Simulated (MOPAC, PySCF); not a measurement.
CH5NSi2, SMILES `N[SiH]=C=[SiH2]` (H–N–Si–C torsion 180°), neutral singlet in the gas phase. 

Cartesian coordinates (Å):
```xyz
9

N     -2.1420     0.1111    -0.5670
Si    -0.5317    -0.3342    -0.8346
C      0.7633    -0.0496     0.1791
Si     2.1188     0.1813     1.1186
H     -2.8822    -0.0890    -1.2186
H     -2.4487     0.5998     0.2579
H     -0.4782    -1.0235    -2.1353
H      3.0033     1.3658     1.0458
H      2.5975    -0.7617     2.1540
```
Charge 0, spin multiplicity 1.

All levels are single points at this geometry (B3LYP-D3(BJ)/def2-TZVP); Pople sets use spherical d functions. Orbital energies aren't observables, and empty levels follow the basis.

HF/3-21G in PySCF gives dipole (D) = 2.48.

Problem. Estimate the dipole (D) from each of these levels: B3LYP-D3(BJ)/def2-TZVP in PySCF; PBE-D3(BJ)/def2-TZVP in PySCF; B3LYP/3-21G in PySCF; B3LYP/6-31G* in PySCF; BP86/6-31G* in PySCF; M06-2X/6-31G* in PySCF; PBE/6-31G* in PySCF; HF/6-31G* in PySCF; HF/STO-3G in PySCF; AM1 in MOPAC; PM3 in MOPAC; PM7 in MOPAC.

Solution. 
```json
[
 {"level": "B3LYP-D3(BJ)/def2-TZVP in PySCF", "dipole (D)": "2.27"},
 {"level": "PBE-D3(BJ)/def2-TZVP in PySCF", "dipole (D)": "2.36"},
 {"level": "B3LYP/3-21G in PySCF", "dipole (D)": "2.73"},
 {"level": "B3LYP/6-31G* in PySCF", "dipole (D)": "2.51"},
 {"level": "BP86/6-31G* in PySCF", "dipole (D)": "2.63"},
 {"level": "M06-2X/6-31G* in PySCF", "dipole (D)": "2.39"},
 {"level": "PBE/6-31G* in PySCF", "dipole (D)": "2.61"},
 {"level": "HF/6-31G* in PySCF", "dipole (D)": "2.31"},
 {"level": "HF/STO-3G in PySCF", "dipole (D)": "1.31"},
 {"level": "AM1 in MOPAC", "dipole (D)": "2.33"},
 {"level": "PM3 in MOPAC", "dipole (D)": "2.05"},
 {"level": "PM7 in MOPAC", "dipole (D)": "1.75"}
]
```
